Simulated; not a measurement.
Consider the ligand exchange at the Si–N bond: `CN[SiH](N)F` + `N[SiH](N)O` → `N[Si@H](O)N[Si@@H](N)F` + CH₃NH₂.

Calculated with an electronic-structure code (gas phase, PBE0-D4/def2-TZVP geometries, no zero-point term in ΔE). CBS: MP2 limit from def2 TZ/QZ plus the TZ coupled-cluster correction, frozen cores. DFT in def2-TZVPP. B3LYP here is the variant with VWN-RPA as its local correlation; programs differ in this. Each species was taken in one conformer, which may not be the lowest.

`CN[SiH](N)F`:

Z-matrix (Å, degrees):
```
C
N 1 1.447
H 1 1.096 2 112.9
H 1 1.094 2 111.4 3 -121.9
H 1 1.092 2 109.5 3 119.6
Si 2 1.692 1 125.9 3 -101.1
H 2 1.008 1 114.3 3 62.8
F 6 1.605 2 116.4 1 85.7
N 6 1.700 2 108.0 1 -158.6
H 6 1.483 2 106.1 1 -29.7
H 9 1.005 6 121.5 2 54.4
H 9 1.006 6 120.7 2 -153.8
```

`N[SiH](N)O`:

Cartesian coordinates in Å:
```
N -0.693 0.036 -1.281
Si -0.234 0.266 0.353
N 0.546 -1.187 0.791
O 0.608 1.682 0.410
H -1.048 0.813 -1.815
H -1.129 -0.828 -1.559
H -1.289 0.488 1.371
H 1.233 -1.618 0.194
H 0.685 -1.427 1.758
H 1.322 1.777 -0.222
```

`N[Si@H](O)N[Si@@H](N)F`:

Z-matrix (Å, degrees):
```
Si
O 1 1.635
N 1 1.742 2 106.0
N 1 1.706 2 116.8 3 -119.5
H 1 1.482 2 109.3 3 122.5
H 2 0.972 1 114.9 3 -3.0
Si 3 1.696 1 130.0 2 21.9
H 3 1.011 1 113.9 2 -168.4
H 4 1.007 1 119.2 2 -90.4
H 4 1.008 1 121.4 2 55.5
N 7 1.724 3 108.2 1 -40.6
F 7 1.599 3 114.6 1 73.3
H 7 1.481 3 108.8 1 -168.6
H 11 1.010 7 117.2 3 154.6
H 11 1.010 7 118.3 3 -69.7
```

CH₃NH₂:

Z-matrix (Å, degrees):
```
C
N 1 1.453
H 1 1.092 2 109.4
H 1 1.100 2 115.4 3 -121.6
H 1 1.092 2 109.4 3 116.8
H 2 1.012 1 110.6 3 62.6
H 2 1.012 1 110.6 3 -179.3
```

| level | ΔE (kcal/mol) |
| --- | --- |
| PBE0-D4 | -3.8 |
| B3LYP | -1.8 |
| HF/def2-TZVPP | -0.9 |
| CCSD/def2-TZVPP | -3.0 |

Problem. What does CCSD(T)/CBS give? (Best estimate.)

Solution. The calculation gave: -3.1 kcal/mol. The listed levels differ from it by -0.7, 1.3, 2.2, 0.1 kcal/mol.

Largest T1 diagnostic among the species: 0.011.

In def2-TZVPP, CCSD(T) changes the Hartree–Fock value by −2.7 kcal/mol (the triples alone add −0.6 kcal/mol) and MP2 changes it by −2.5 kcal/mol. The D4 term adds −1.8 kcal/mol with B3LYP and −1.0 kcal/mol with PBE0; it sums over pairs of atoms, weighted by their polarisabilities, and B3LYP, whose exchange is more repulsive, gets the larger term.

CCSD(T)/CBS has its own doubt, a few kJ/mol and more with outer-core shells, so smaller differences from it don't rank the levels.

Wall-clock times of runs on species here (7 to 15 atoms): PBE0-D4/def2-TZVPP single point (4 runs), 1.1 to 3.6 s each on 2 to 4 threads, plus one NVIDIA H100 GPU for one of the runs; CCSD(T)/def2-TZVPP single point (4 runs), 7 s to 2.3 min each on 2 to 4 threads, plus one NVIDIA H100 GPU for one of the runs; PBE0-D4/def2-TZVP relaxation (4 runs), 4.4 to 48 s each on 2 to 4 threads, plus one NVIDIA H100 GPU for one of the runs; PBE0-D4/def2-TZVP vibrational analysis (3 runs), 25 s to 2.7 min each on 2 to 4 threads. They ran on AMD EPYC 7R13 or Intel Xeon 6975P-C (where recorded). Some hosts and some GPUs were shared, so the times are rough. The program was a development build.
